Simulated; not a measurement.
The berkelium ion Bk2+ inside a hard spherical wall (all orbitals vanish at R), configuration held at [Rn] 5f9 and not refilled when levels cross. Calculated with a radial shooting solver on a logarithmic mesh with Libxc functionals: scalar-relativistic Kohn-Sham, LDA (Slater exchange, Perdew-Wang correlation), spin-polarised, spherical densities, point nucleus; open shells are filled with parallel spins first (spin-orbit coupling, left out, can overturn this in heavy ions). Eigenvalues in eV for spin up, with the zero of energy where the potential of the charges vanishes at infinity; a dash marks a level that is unbound or too diffuse for the functional's potential to be trusted. A positive occupied level is held by the wall or, in an anion where self-interaction has pushed it up, behind a barrier. The pressure on the wall is -dE/dV.

R (bohr)  E (hartree)  kinetic (hartree)    e(5d)    e(6s)    e(6p)    e(5f)  e(7s, empty)  e(6d, empty)  pressure (GPa)
free      -32061.2210          38713.715  -136.56  -69.994  -38.866  -18.908       -15.490       -13.687               0
20        -32061.2210          38713.715  -136.56  -69.994  -38.866  -18.908       -15.490       -13.687        < 0.0001
12        -32061.2210          38713.715  -136.56  -69.994  -38.866  -18.908       -15.490       -13.687        < 0.0001
10        -32061.2210          38713.715  -136.56  -69.994  -38.866  -18.908       -15.489       -13.686        < 0.0001
8         -32061.2210          38713.715  -136.56  -69.993  -38.865  -18.906       -15.466       -13.677         0.00112
7         -32061.2209          38713.717  -136.55  -69.986  -38.860  -18.899       -15.380       -13.641          0.0111
6         -32061.2201          38713.724  -136.50  -69.949  -38.828  -18.859       -15.016       -13.488           0.123
5         -32061.2132          38713.788  -136.26  -69.748  -38.651  -18.634       -13.568       -12.857            1.64
3         -32060.3253          38719.559  -127.30  -62.648  -30.870  -10.339        18.441         2.232             582
2         -32048.7554          38773.604  -88.019  -22.838   21.587   29.927        170.85        79.981           20700

Run times: 10 timed runs behind this took 0.35 to 0.5 s of wall time each (median 0.46 s), on one thread of Intel Xeon Platinum 8488C. The hosts were shared with other jobs, which can slow a run.
